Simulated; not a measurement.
Reaction (cleavage of the Ga–Zn bond): `[F][Zn][GaH2]` + PH₃ → `[PH2][GaH2]` + `[F][ZnH]`

Gas-phase electronic energies from the program, PBE0-D4/def2-TZVP geometries. CCSD(T)/CBS is the MP2 limit (def2-TZVPP, def2-QZVPP) plus CCSD(T) − MP2 in def2-TZVPP, frozen cores. This one scheme is used for every species. Functionals use def2-TZVPP. For Ga outer-core shells are correlated without core-valence functions, which leaves a few kJ/mol of doubt a bond. Scalar relativity is left out up to krypton.

CCSD(T)/CBS gives +5.7 kJ/mol.

**Question.** Another level gave +3.7 kJ/mol. Which?
A. BLYP/def2-TZVPP
B. CCSD(T)/def2-TZVPP
C. PBE0/def2-TZVPP
D. B97M-V/def2-TZVPP

**Answer.** C. PBE0 3.7, CCSD(T)/def2-TZVPP -0.5, B97M-V -6.6, BLYP 12.4 kJ/mol.

**Question.** What do rigid-rotor, harmonic-oscillator terms from PBE0-D4/def2-TZVP frequencies (298.15 K, 1 bar) make of the CCSD(T)/CBS value? (Estimate.)

**Answer.** The program gave: ΔZPE = -1.4 kJ/mol, ΔH = +2.2 kJ/mol, ΔS = -3 J/(mol·K), ΔG = +3.0 kJ/mol.

Largest T1 diagnostic among the species: 0.018.

The D4 term adds −4.1 kJ/mol with B3LYP and −2.1 kJ/mol with PBE0; it sums over pairs of atoms, weighted by their polarisabilities, and B3LYP, whose exchange is more repulsive, gets the larger term. At CCSD(T), def2-SVP lies +7.1 kJ/mol from the extrapolated value and def2-TZVPP −6.2 kJ/mol. Leaving LDA and LC-ωPBE aside and taking each functional with its dispersion term where it has one, the values, not all of them listed here, spread over 14.3 kJ/mol, from B97M-V to BHLYP-D4. LDA lies −8.0 kJ/mol from PBE without D4.

B3LYP here is the variant with VWN-RPA as its local correlation; programs differ in this.

Wall times of runs on species here (3 to 6 atoms): CCSD(T)/def2-SVP single point (2 runs), 0.2 to 2.2 s each; LC-wPBE/def2-TZVPP single point (3 runs), 0.91 to 2.9 s each; CCSD(T)/def2-QZVPP single point, 10 s; PBE0-D4/def2-TZVP vibrational analysis (4 runs), 8.5 to 67 s each. They ran on 2 threads of various AMD EPYC and Arm Neoverse processors (where recorded). Some hosts were shared with other jobs. The program was a development build.
